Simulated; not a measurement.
Results of a calculation; reference values are marked as such.
Species: Rg I. Configuration: [Rn] 5f14 6d10 7s1 (a chosen configuration; the ground configuration is not known). Level of theory: scalar-relativistic Kohn-Sham, MS2 meta-GGA, spin-polarised, spherical densities, finite nucleus; open shells are filled with parallel spins first (spin-orbit coupling, left out, can overturn this in heavy ions); meta-GGA in the generalised Kohn-Sham scheme; Fermi nuclear charge, rms radius 6.05 fm (estimated from 0.836 A^(1/3) + 0.57 fm) (a radial shooting solver on a logarithmic mesh with Libxc functionals).

Normalised radial functions P(r) = r R(r), r in bohr:

| r | 5f down | 6d down |
|---|---|---|
| 0.00115 | 0.0000 | 0.0000 |
| 0.001843 | 0.0000 | 0.0001 |
| 0.002932 | 0.0000 | 0.0004 |
| 0.0047 | 0.0000 | 0.0013 |
| 0.007475 | 0.0002 | 0.0042 |
| 0.01198 | 0.0010 | 0.0132 |
| 0.01906 | 0.0051 | 0.0373 |
| 0.03056 | 0.0237 | 0.0920 |
| 0.0486 | 0.0919 | 0.1718 |
| 0.07791 | 0.2883 | 0.1869 |
| 0.1239 | 0.6162 | -0.0219 |
| 0.1986 | 0.6971 | -0.2702 |
| 0.3159 | -0.0824 | 0.0389 |
| 0.5065 | -1.1634 | 0.3965 |
| 0.8056 | -1.1351 | -0.1981 |
| 1.291 | -0.4431 | -0.8056 |
| 2.054 | -0.0749 | -0.6583 |
| 3.293 | -0.0043 | -0.2795 |
| 5.237 | -0.0001 | -0.0671 |
| 8.396 | 0.0000 | -0.0069 |

5f down: eigenvalue -63.089 eV, 1 radial node at r = 0.306 bohr, <r> = 0.730 bohr, 90 % of the charge inside 1.10 bohr. 6d down: eigenvalue -6.182 eV, 3 radial nodes at r = 0.120, 0.306, 0.723 bohr, <r> = 1.85 bohr, 90 % of the charge inside 2.86 bohr.

The calculation behind this took 0.45 s (wall time) on one thread of Arm Neoverse N1. The host was shared with other jobs.
